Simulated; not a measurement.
Reaction (redistribution): `BrB1CN1` + `BCC[SiH2]Cl` → `Cl[SiH2]B1CN1` + `BCCBr`

Isolated molecules relaxed with PBE0-D4/def2-TZVP; ΔE leaves out vibrations. CCSD(T)/CBS is the MP2 limit (def2-TZVPP, def2-QZVPP) plus CCSD(T) − MP2 in def2-TZVPP, frozen cores. DFT in def2-TZVPP. For Br outer-core shells are correlated without core-valence functions, which leaves a few kJ/mol of doubt a bond. Scalar relativity is left out up to krypton. Each species was taken in one conformer, which may not be the lowest.

| level | ΔE (kcal/mol) |
| --- | --- |
| PBE-D4 | 26.4 |
| ωB97M-V | 28.8 |
| HF/def2-TZVPP | 27.8 |
| HF/def2-QZVPP | 27.8 |

(1) What does CCSD(T)/CBS give? (Estimate.)

Largest T1 diagnostic among the species: 0.013.

## Answers

(1) Computed: +27.8 kcal/mol. The listed levels differ from it by -1.4, 1.0, 0.0, 0.0 kcal/mol.

From PBE to PBE0 (25 % exact exchange), in def2-TZVPP and without D4, ΔE moves by +1.2 kcal/mol.

CCSD(T)/CBS has its own doubt, a few kJ/mol and more with outer-core shells, so smaller differences from it don't rank the levels.

Wall-clock times of runs on species here (7 to 13 atoms): PBE-D4/def2-TZVPP single point (4 runs), 2.2 to 3 s each; PBE0-D4/def2-TZVP vibrational analysis (3 runs), 1.7 to 8.7 min each. They ran on 2 to 4 threads of various AMD EPYC and Arm Neoverse processors (where recorded). Some hosts were shared with other jobs. The program was a development build.
